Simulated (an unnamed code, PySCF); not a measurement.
Input for PySCF:
```python
from pyscf import gto, scf, mp

mol = gto.M(
    atom='''
C     1.922369    0.444329    0.102332
C     0.534671    0.501369   -0.378714
C    -0.389795   -0.474094    0.393120
C    -1.822350   -0.403519   -0.116075
H     2.597646   -0.301048   -0.270897
H     2.227063    1.019979    0.954784
H     0.130018    1.509443   -0.253950
H     0.487944    0.233533   -1.437771
H    -0.005336   -1.489284    0.278812
H    -0.360876   -0.221881    1.454740
H    -2.455535   -1.094157    0.436844
H    -2.222835    0.600863    0.004426
H    -1.867459   -0.665958   -1.170962
''',
    basis='6-311g**',
    charge=0,
    spin=1,
    verbose=4,
)

mf = scf.UHF(mol)
mf.kernel()

pt = mp.MP2(mf, frozen=4)
pt.kernel()
print('E(MP2) = %.10f' % pt.e_tot)
```

Problem. Write the same job for the unnamed code.

Solution. One answer among several that fit: 
Unnamed-code input:
```yaml
crystal:
  periodic: [false, false, false]
  atoms:
    - {symbol: C, position_ang: [1.92236903, 0.44432928, 0.10233167]}
    - {symbol: C, position_ang: [0.53467094, 0.50136917, -0.37871364]}
    - {symbol: C, position_ang: [-0.38979517, -0.47409389, 0.39311958]}
    - {symbol: C, position_ang: [-1.82234980, -0.40351945, -0.11607542]}
    - {symbol: H, position_ang: [2.59764591, -0.30104785, -0.27089720]}
    - {symbol: H, position_ang: [2.22706318, 1.01997872, 0.95478395]}
    - {symbol: H, position_ang: [0.13001771, 1.50944276, -0.25395008]}
    - {symbol: H, position_ang: [0.48794411, 0.23353260, -1.43777111]}
    - {symbol: H, position_ang: [-0.00533586, -1.48928432, 0.27881208]}
    - {symbol: H, position_ang: [-0.36087593, -0.22188073, 1.45474050]}
    - {symbol: H, position_ang: [-2.45553546, -1.09415744, 0.43684445]}
    - {symbol: H, position_ang: [-2.22283514, 0.60086320, 0.00442599]}
    - {symbol: H, position_ang: [-1.86745855, -0.66595757, -1.17096169]}
basis:
  gaussian:
    orbitals: 6-311G__.json
magnetization: {spin_polarized: true, initial_magnetization: 1}
correlation: {method: mp2, electrons: outside_noble_gas}
accuracy: high
```
The basis file holds 6-311G** in the JSON format of the Basis Set Exchange.

Both were run: PySCF gave -157.291626 Eh and the unnamed code -157.291626 Eh, 0.000 mEh apart.
